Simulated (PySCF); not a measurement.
**How methods differ on the ionisation energy of Es⁶⁷⁺**

Es⁶⁷⁺ [Ar] 3d10 4s2 4p2 [4p1/2^2, M_J = 0] → Es⁶⁸⁺ [Ar] 3d10 4s2 4p1 [4p1/2^1, M_J = 1/2], as a difference of total energies. All numbers are calculated (PySCF 2.14, the two-component X2C-1e Hamiltonian, in an uncontracted even-tempered set (15 s from 13 bohr⁻², ratio 2.8; 14 p from 17 bohr⁻², ratio 2.8; 8 d from 30 bohr⁻², ratio 2.8; 4 f from 69 bohr⁻², ratio 3)). Correlated levels: [Ne] frozen; the 76 highest virtual spinors dropped. "Screened" scales the spin-orbit matrix elements by Boettger's factors to mimic the two-electron term; Breit and QED terms are absent.

```json
{"method": "GHF (spin-free)", "ionisation energy (eV)": "4910.4"}
{"method": "GMP2 (spin-free)", "ionisation energy (eV)": "4911.5"}
{"method": "GHF (screened spin-orbit)", "ionisation energy (eV)": "5241.9"}
{"method": "GMP2 (screened spin-orbit)", "ionisation energy (eV)": "5243.5"}
```

Breit and QED terms and the two-electron picture change are absent.

The spin-free rows relax to the high-spin LS determinant and lack the spin-orbit shift.

The labels give the starting determinants; with spin-orbit coupling the two ends relaxed to ⟨J²⟩ = 0.00, ⟨L²⟩ = 1.48, ⟨S²⟩ = 1.48 and ⟨J²⟩ = 0.75, ⟨L²⟩ = 2.20, ⟨S²⟩ = 0.95.

For comparison: 5260 ± 40 eV (theoretical estimate listed by NIST; NIST Atomic Spectra Database, ionization energies).
